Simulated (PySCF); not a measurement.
Orbital gap (eV) of eight compounds of closed-shell metals: PBE beside ωB97X, computed with PySCF for isolated molecules in the bases named; differences from unrounded values. The eight are the first of their class met in an unordered collection, after screening for sound electronic states; none was chosen by its value. Each molecule has one DFT geometry for both levels.

```csv
molecule,basis,ωB97X,PBE,difference
"Zn(Et)(SH) (C2H6SZn), SMILES C[CH2][Zn][SH]",def2-TZVP,10.82,4.76,-6.06
"Ga(H)(OH)2(NH3) (GaH₆NO₂), SMILES N.[GaH]([OH])[OH] (of its parts, which are bonded in the computed structure), neutral, multiplicity 1",def2-TZVP,12.27,5.21,-7.05
"Zn(F)(NMe2) (C₂H₆FNZn), SMILES C[N]([Zn][F])C",def2-TZVP,9.55,3.04,-6.52
"Al(Cl)(Br)(vinyl) (C₂H₃AlBrCl), SMILES C=[CH][Al]([Cl])[Br]",def2-TZVP,11.04,4.69,-6.34
"Al(F)(Me)(NCO) (C2H3AlFNO), SMILES O=C=[N][Al]([F])[CH3]",def2-TZVP,12.20,5.67,-6.53
"CH₃F₂GaO, SMILES C[O][Ga]([F])[F]",def2-TZVP,11.58,4.43,-7.15
"Ga(H)(SeH)2 (GaH3Se2), SMILES [SeH][GaH][SeH]",def2-TZVPD,9.78,3.98,-5.80
"Zn(NH2)(SeH) (H3NSeZn), SMILES [Zn]([NH2])[SeH]",def2-TZVPD,10.05,4.16,-5.89
```

PBE lies below ωB97X in 8 and above it in 0 of the eight; the mean signed difference is -6.42 and the largest -7.15 eV.
